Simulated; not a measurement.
Coupled-cluster diagnostics for CoMe2 (C₂H₆Co).

Geometry of the quartet (PBE0-D4/def2-TZVP):

```xyz
9

Co    0.359    0.424   -0.200
C    -1.451    1.217   -0.058
H    -2.168    0.683   -0.691
H    -1.455    2.269   -0.372
H    -1.818    1.181    0.973
C     1.465   -1.200    0.049
H     1.439   -1.538    1.091
H     2.515   -1.014   -0.209
H     1.113   -2.022   -0.583
```

Correlated methods freeze 7 core orbitals; core or outer-core shells of Co are correlated, in sets that lack core-valence functions. In CCSD on the charge 0 doublet the largest single amplitude is 0.28, so its Hartree–Fock determinant may place the open shell otherwise than the density functionals do. At PBE0-D4/def2-TZVP a triplet of charge 1 lies 0.17 eV below the quintet at the same geometry. That triplet is doubtful there (⟨S²⟩ 2.74, where a pure state has 2.00).

Geometry of the charge 0 doublet (PBE0-D4/def2-TZVP):

```xyz
9

Co   -0.007   -0.720   -0.785
C     0.977   -0.885    0.814
H     1.729   -0.101    0.932
H     1.487   -1.858    0.694
H     0.341   -0.923    1.701
C    -0.977    0.895   -0.803
H    -1.720    0.952   -0.004
H    -1.498    0.862   -1.777
H    -0.333    1.777   -0.772
```

Task: Estimate the CCSD(T) correlation energy, the shares of MP2 and (T), T1 and the reference's ⟨S²⟩ for: charge 0, quartet, own geometry in def2-TZVP; charge 0, doublet, own geometry in def2-TZVP; charge 1, quintet, vertical in def2-TZVP; and the rough time on 4 threads of Arm Neoverse V2 on a shared host.

Result: 
```json
{"state": "charge 0, quartet, own geometry", "basis": "def2-TZVP", "correlation (eV)": "-24.146", "MP2 share (%)": "95.2", "(T) share (%)": "3.0", "T1": "0.028", "⟨S²⟩ (pure)": "3.78 (3.75)", "wall time": "1.8 min", "remarks": "–"}
{"state": "charge 0, doublet, own geometry", "basis": "def2-TZVP", "correlation (eV)": "-26.265", "MP2 share (%)": "92.8", "(T) share (%)": "3.8", "T1": "0.109", "⟨S²⟩ (pure)": "1.65 (0.75)", "wall time": "4.3 min", "remarks": "flagged by the program, large T1 (0.109), spin-contaminated (⟨S²⟩ 1.65)"}
{"state": "charge 1, quintet, vertical", "basis": "def2-TZVP", "correlation (eV)": "-23.406", "MP2 share (%)": "93.6", "(T) share (%)": "3.1", "T1": "0.057", "⟨S²⟩ (pure)": "6.01 (6.00)", "wall time": "2.3 min", "remarks": "large T1 (0.057)"}
```
Customary marks for T1 are 0.02 (closed shells), 0.045 (open shells) and about 0.05 (3d metals). T1 exceeds 0.02 in 3 of 3 rows and 0.045 in 2; the higher it lies, the less the single-reference result can be trusted.
